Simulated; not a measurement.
The numbers below are computed, except where a source is named.
Polarisability of neutral neptunium, [Rn] 5f4 6d1 7s2, at imaginary frequency. Code: a radial shooting solver on a logarithmic mesh with Libxc functionals. Model: scalar-relativistic Kohn-Sham, exchange-only LDA, spin-polarised, spherical densities, finite nucleus; open shells are filled with parallel spins first (spin-orbit coupling, left out, can overturn this in heavy ions); Fermi nuclear charge, rms radius 5.7436 fm. Response by self-consistent Sternheimer equations with the Hartree and adiabatic exchange-only LDA kernel, the relativistic mass of each level held fixed and spin-orbit coupling left out.

w (hartree)  alpha1(iw) (bohr^3)
0.00266                    157.8
0.0143                     155.0
0.0360                     143.0
0.0697                     118.5
0.118                      87.01
0.186                      57.88
0.280                      36.64
0.413                      23.04
0.605                      14.61
0.892                      9.211
1.35                       5.550
2.12                       3.049
3.59                       1.446
6.94                      0.5283
17.5                      0.1168

Static values: alpha1 = 157.9 bohr^3 (23.39 angstrom^3; uncoupled 325.6). Recommended static value: 151 bohr^3 (Schwerdtfeger and Nagle, 2023 table).

The run behind this took 4.9 s (wall time) on one thread (processor not recorded).
